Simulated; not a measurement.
F2Si, SMILES `F[Si]F` (lower singlet) (charge 0, multiplicity 1). This singlet lies 3.20 eV below the relaxed triplet at the level composite: frozen-core CCSD(T) with HF/cc-pVQZ and the correlation energy extrapolated as X^-3 from cc-pVTZ and cc-pVQZ, plus CCSDT(Q) minus CCSD(T) in cc-pVDZ.

Cartesian coordinates (Å):
```xyz
3

F     -1.2315    -0.3423     0.0000
Si    -0.0006     0.6823     0.0000
F      1.2321    -0.3401     0.0000
```
Charge 0, multiplicity 1.

Frozen-core energies in 6-31g from the program at a geometry from PBE0-D3(BJ)/def2-TZVP; the HF reference has <S^2> = 0.00 and the T1 diagnostic is 0.017.

```json
[
 {"level": "HF", "energy (Ha)": "-487.78404"},
 {"level": "MP2", "energy (Ha)": "-488.07580"},
 {"level": "CCSD", "energy (Ha)": "-488.07953"},
 {"level": "CCSD(T)", "energy (Ha)": "-488.08447"}
]
```

**Question.** Estimate the energies of CCSDT, CCSDT(Q) and CCSDTQ, and give each level's difference from CCSDTQ.

**Answer.** 
```tsv
level	energy (Ha)	difference from CCSDTQ (mHa)
MP2	-488.07580	9.77
CCSD	-488.07953	6.04
CCSD(T)	-488.08447	1.10
CCSDT	-488.08467	0.89
CCSDT(Q)	-488.08568	-0.12
CCSDTQ	-488.08557	0.00
```
